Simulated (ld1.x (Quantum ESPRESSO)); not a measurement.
## Building the RRKJ potential for Fm (PW91, scalar-relativistic).

```
Element                 : fermium (Fm)
Generator               : ld1.x (Quantum ESPRESSO) 7.5
Type                    : norm-conserving RRKJ (Kleinman–Bylander form)
Functional              : PW91
Relativity              : scalar-relativistic
Frozen core             : [Xe] 4f14 5d10
Valence charge          : 22
Reference configuration : 5f12 6s2 6p6 6d0 7s1.75 7p0.25
Partial waves           : 6s (bound): rc 1.20 bohr; 6p (bound): rc 2.25 bohr; 6d (bound, empty): rc 4.20 bohr; 5f (bound): rc 1.50 bohr
Local potential         : all-electron potential smoothed inside 1.30 bohr (lloc = -1)
Core correction         : Bessel-smoothed model core inside 1.25 bohr
```

Occupied shells without a wave of their own: 7p, 7s. They enter only through the test configuration that unscreens the potential, and ld1.x also counts them in the model core charge.

All-electron outer shells of the reference configuration (PW91, scalar-relativistic, ld1.x):

```
shell  level (eV)  outermost node (bohr)  outermost maximum (bohr)
   5p     -282.70                   0.36                      0.61
   5d     -137.06                   0.37                      0.68
   6s      -60.67                   0.66                      1.14
   6p      -25.49                   0.76                      1.39
   5f       -5.54                   0.37                      0.82
   7s       -4.42                   1.50                      3.14
   7p       -1.10                   1.99                      4.99
   6d       -0.89                   0.91                      2.39
```

Is a potential produced?

No. ld1.x (Quantum ESPRESSO) 7.5 stopped with "compute_chi: n is too large": the Bessel-function wave could not be built (negative determinant in compute_phi), and the routine for χ then failed on it.

The calculation behind this lasted 0.2 s of wall time on one thread (processor not recorded).
